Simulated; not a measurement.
Values are calculated unless marked as measured or tabulated.
Ionisation of neutral einsteinium, [Rn] 5f11 7s2, to Es+, [Rn] 5f11 7s1, under several functionals. Dirac Kohn-Sham, spin-unpolarised, spherical densities, point nucleus; open shells fill j = l - 1/2 first; a radial shooting solver on a logarithmic mesh with Libxc functionals.

functional                                        E(Es) (hartree)  Exc (hartree)  IE (eV)  -e(HOMO) (eV)  <r> HOMO (bohr)  IE error (eV)
exchange-only PBE                                     -34000.8511      -544.2938    6.119          2.451            1.205         -0.249
exchange-only B88                                     -34003.1216      -546.5892    6.087          2.447            1.205         -0.282
exchange-only LDA                                     -33979.8072      -523.0728    6.035          2.357            1.207         -0.333
OLYP                                                  -34017.6957      -561.5178    6.283          3.606            1.185         -0.085
revPBE                                                -34007.7856      -551.3125    6.574          3.446            1.196         +0.206
LDA (Slater exchange, Perdew-Wang correlation)        -33990.4986      -533.8743    6.943          3.644            1.199         +0.575
SOGGA                                                 -33998.3211      -541.7635    6.581          3.420            1.197         +0.212
Wu-Cohen GGA                                          -34005.1609      -548.6634    6.682          3.480            1.198         +0.314
LDA (Slater exchange, Perdew-Zunger correlation)      -33990.5130      -533.8889    6.949          3.641            1.199         +0.581
B86b exchange with PBE correlation                    -34009.1631      -552.7001    6.708          3.485            1.197         +0.339

NIST Atomic Spectra Database: 6.368 eV (measured). Closest: OLYP. The Delta-SCF values span 0.91 eV, the total energies 37.89 hartree. The highest occupied level is 5f7/2. Spin polarisation and multiplet splitting are left out, so open shells lie too high by an amount that depends on their filling.

Beside tabulated values, note that spin-unpolarised runs miss the spin-polarisation part of the exchange energy of open shells.

Time and hardware: 20 timed runs behind this took 0.24 to 0.31 s of wall time each (median 0.26 s), on one thread of Intel Xeon Platinum 8488C. The hosts were shared with other jobs, which can slow a run.
